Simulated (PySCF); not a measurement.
Ranking problems on computed properties.

Each SMILES stands for a single optimised conformer of the isolated species, non-relativistic unless stated; the electronic structure was computed with PySCF and density fitting.

The conformers computed, where there is a choice (atom-mapped SMILES and torsion angles):
- `[CH3:1][Si@@H:2]([Cl:3])[C:4]1=[C:5]([Cl:6])[CH2:7][CH2:8]1`: C1–Si2–C4–C5 34°
- `[CH3:1][CH2:2][O:3][SiH3:4]`: C1–C2–O3–Si4 180°
- `[CH2:1]=[CH:2]/[P:3]=[P:4]/[N:5]([CH3:6])[CH3:7]`: C1–C2–P3–P4 -38°, P3–P4–N5–C6 -1°
- `[CH2:1]=[CH:2][c:3]1[n:4][n:5][c:6]([Cl:7])[o:8]1`: C1–C2–C3–N4 180°

(1) Rank by HOMO–LUMO gap, lowest first (CAM-B3LYP/def2-SVPD at GFN2-xTB geometries).
A. `C=Cc1nnc(Cl)o1`
B. `CCO[SiH3]`
C. `Fc1ccccp1`
D. `P(=P\N(C)C)/C=C`
E. `c12occc1cccc2`
F. `C[Si@@H](Cl)C1=C(Cl)CC1`

(2) By how much do the two ends of that ranking differ?

(3) Rank by lowest triplet excitation (Tamm–Dancoff), highest first (TDA CAM-B3LYP/def2-SVPD at GFN2-xTB geometries).
A. `c1ccc2occc2c1`
B. `C=Cc1nnc(Cl)o1`
C. `C=C/P=P/N(C)C`
D. `Fc1ccccp1`
E. `C[Si@@H](Cl)C1=C(Cl)CC1`
F. `CCO[SiH3]`

(4) Give the two extremes of that set in kJ/mol.

(5) Rank by lowest singlet excitation, highest first (TDDFT CAM-B3LYP/def2-SVPD at GFN2-xTB geometries).
A. `c1oc2c(cccc2)c1`
B. `CCO[SiH3]`
C. `C1CC(=C1Cl)[Si@H](Cl)C`
D. `CN(/P=P/C=C)C`
E. `c1(nnc(Cl)o1)C=C`

(6) By how much do the two ends of that ranking differ?

(7) Rank by HOMO energy, lowest first (CAM-B3LYP/def2-SVPD at GFN2-xTB geometries).
A. `C[Si@@H](Cl)C1=C(Cl)CC1`
B. `c1ccc2occc2c1`
C. `Fc1ccccp1`
D. `c1(oc(C=C)nn1)Cl`
E. `C(O[SiH3])C`
F. `C=C/P=P/N(C)C`

(8) Give the two extremes of that set in hartree.

(9) Rank by electronic spatial extent ⟨r²⟩ about the centre of nuclear charge, lowest first (CAM-B3LYP/def2-SVPD at GFN2-xTB geometries).
A. `Fc1ccccp1`
B. `c1ccc2occc2c1`
C. `C[Si@@H](Cl)C1=C(Cl)CC1`
D. `C=Cc1nnc(Cl)o1`
E. `N(C)(C)/P=P/C=C`
F. `CCO[SiH3]`

(10) By how much do the two ends of that ranking differ?

(11) Rank by dipole moment, lowest first (CAM-B3LYP/def2-SVPD at GFN2-xTB geometries).
A. `C=C/P=P/N(C)C`
B. `o1c(nnc1Cl)C=C`
C. `c1cccc2ccoc12`
D. `CCO[SiH3]`
E. `c1(F)ccccp1`

(12) Give the two extremes of that set in atomic units.

## Answers

(1) D (6.12 eV), C (7.71 eV), A (7.92 eV), E (8.04 eV), F (8.95 eV), B (10.60 eV).

(2) By 4.48 eV, between `CCO[SiH3]` and `C=C/P=P/N(C)C`.

(3) F (6.79 eV), E (3.87 eV), A (3.63 eV), B (3.28 eV), D (3.15 eV), C (1.85 eV).

(4) `C=C/P=P/N(C)C`: 179 kJ/mol; `CCO[SiH3]`: 655 kJ/mol.

(5) B (7.11 eV), C (6.10 eV), E (5.30 eV), A (5.19 eV), D (3.50 eV).

(6) By 3.61 eV, between `CCO[SiH3]` and `C=C/P=P/N(C)C`.

(7) E (-9.49 eV), D (-8.74 eV), A (-8.55 eV), C (-8.40 eV), B (-7.70 eV), F (-6.87 eV).

(8) `CCO[SiH3]`: -0.349 Eh; `C=C/P=P/N(C)C`: -0.252 Eh.

(9) F (540 bohr²), A (777 bohr²), B (975 bohr²), D (1198 bohr²), E (1368 bohr²), C (1919 bohr²).

(10) By 1379 bohr², between `C[Si@@H](Cl)C1=C(Cl)CC1` and `CCO[SiH3]`.

(11) C (0.76 D), D (1.10 D), A (2.37 D), E (2.67 D), B (3.52 D).

(12) `c1ccc2occc2c1`: 0.30 au; `C=Cc1nnc(Cl)o1`: 1.38 au.

Run times: 6 timed runs behind this (TDDFT CAM-B3LYP/def2-SVPD; inputs of 11 to 16 atoms) took 14 s to 2.2 min of wall time each (median 44 s), on one thread of various Arm Neoverse and Intel Xeon processors (where recorded). Some hosts were shared with other jobs.
